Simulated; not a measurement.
Minus the highest occupied eigenvalue as an estimate of the ionisation energy, Am20+ to Am39+. The LB94 potential has the -1/r tail that LDA and GGA lack but no energy functional. Method: non-relativistic Kohn-Sham, LB94 model potential, spin-polarised, spherical densities, point nucleus; open shells are filled with parallel spins first (spin-orbit coupling, left out, can overturn this in heavy ions); relativity is left out, which matters for an element this heavy; computed with a radial shooting solver on a logarithmic mesh with Libxc functionals.

species,configuration,HOMO,-e(HOMO) (eV),<r> (bohr),"IE, NIST (eV)",kind
Am20+,[Xe] 4f14 5d7,5d down,519.97,0.753,511,theory
Am21+,[Xe] 4f14 5d6,5d down,550.01,0.745,541,theory
Am22+,[Xe] 4f14 5d5,5d up,583.35,0.741,571,theory
Am23+,[Xe] 4f14 5d4,5d up,614.16,0.734,616,theory
Am24+,[Xe] 4f14 5d3,5d up,645.39,0.727,646,theory
Am25+,[Xe] 4f14 5d2,5d up,677.06,0.720,680,theory
Am26+,[Xe] 4f14 5d1,5d up,709.17,0.713,711,theory
Am27+,[Xe] 4f14,5p,846.91,0.677,870,theory
Am28+,[Kr] 4d10 4f14 5s2 5p5,5p down,881.09,0.672,900,theory
Am29+,[Kr] 4d10 4f14 5s2 5p4,5p down,915.75,0.666,940,theory
Am30+,[Kr] 4d10 4f14 5s2 5p3,5p up,952.43,0.664,980,theory
Am31+,[Kr] 4d10 4f14 5s2 5p2,5p up,987.57,0.659,1090,theory
Am32+,[Kr] 4d10 4f14 5s2 5p1,5p up,1023.2,0.653,1130,theory
Am33+,[Kr] 4d10 4f14 5s2,5s,1119.8,0.638,1240,theory
Am34+,[Kr] 4d10 4f14 5s1,5s up,1157.2,0.634,1280,theory
Am35+,[Kr] 4d10 4f14,4f,1531.4,0.316,1410,theory
Am36+,[Kr] 4d10 4f13,4f down,1599.0,0.313,1490,theory
Am37+,[Kr] 4d10 4f12,4f down,1667.5,0.310,1570,theory
Am38+,[Kr] 4d10 4f11,4f down,1737.1,0.307,1650,theory
Am39+,[Kr] 4d10 4f10,4f down,1807.6,0.304,1730,theory

Reference values: NIST Atomic Spectra Database (exp. = measured, semi-emp. = semi-empirical, theory = theoretical value adopted there). Relativity is left out here, which matters for elements this heavy. Open shells are spherical and high-spin; term and fine-structure splittings are not resolved. For the highly charged ions the gap to NIST does not measure LB94 alone. Relativity, which these runs lack, binds the s electron of Am34+ more strongly by about 23 eV (Dirac minus Schroedinger energy of a one-electron ion with the same level; inner penetration adds to it), while NIST minus -e(HOMO) is 122.81 eV. Steps in the NIST column where removal passes from j = l + 1/2 to j = l - 1/2 have no counterpart in these runs.

Timing: 20 timed runs behind this needed 0.17 to 0.23 s of wall time each (median 0.21 s), on one thread (processor not recorded).
